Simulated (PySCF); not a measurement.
**Removing the step error of a finite difference**

System: H7Ge3, charge +1, singlet, geometry from GFN2-xTB (a state made from the parent by changing its charge), atoms displaced at random by about 0.08 Å a coordinate. Level: B3LYP/STO-3G, gradient in PySCF. Sums are taken with unrounded values, so a last digit can differ.

Central differences of the energy along z of atom 1 gave a gradient component of -0.008127 Eh/bohr at step 0.05 and -0.008069 Eh/bohr at step 0.2 (atomic units).

Task: Extrapolate to zero step.

Result: The leading error of a symmetric difference goes as h², so A(h) = A0 + c h². Then c = (-0.008069 - (-0.008127))/(0.2² - 0.05²) = 0.00154 (atomic units) and A0 = -0.008127 - c × 0.05² = -0.008131 Eh/bohr. The analytic value from the same program and level (with grid response) is -0.008130 Eh/bohr: the smaller step missed it by 0.000003, the extrapolation by 0.000000.
